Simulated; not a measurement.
Q: The mean radii <r> (bohr) of the occupied orbitals of an atom or ion are listed with their occupations. All-electron calculation, Dirac Kohn-Sham, relativistic LDA (MacDonald-Vosko exchange, VWN5 correlation), spin-unpolarised, spherical densities, finite nucleus; Fermi nuclear charge, rms radius of each element as measured or else 0.836 A^(1/3) + 0.57 fm. Program: a radial shooting solver on a logarithmic mesh with Libxc functionals.

| orbital | occ. | <r> |
|---|---|---|
| 1s1/2 | 2 | 0.01441 |
| 2s1/2 | 2 | 0.05930 |
| 2p1/2 | 2 | 0.04820 |
| 2p3/2 | 4 | 0.05773 |
| 3s1/2 | 2 | 0.1468 |
| 3p1/2 | 2 | 0.1370 |
| 3p3/2 | 4 | 0.1517 |
| 3d3/2 | 1 | 0.1293 |

Name the element and its charge. Open shells, if any, fill j = l - 1/2 first.

A: Z = 89, actinium, charge +70: Ac70+ in [Ar] 3d1. The 1s radius gives Z: for a bare nucleus <r> = (2 gamma + 1)/(2Z) with gamma = sqrt(1 - (Z/c)^2), 0.01416 bohr for Z = 89, and screening makes it slightly larger (0.01441 here). The occupations add up to 19, and the charge is Z minus that.

Cost: the run behind this took 0.06 s on one thread (processor not recorded).
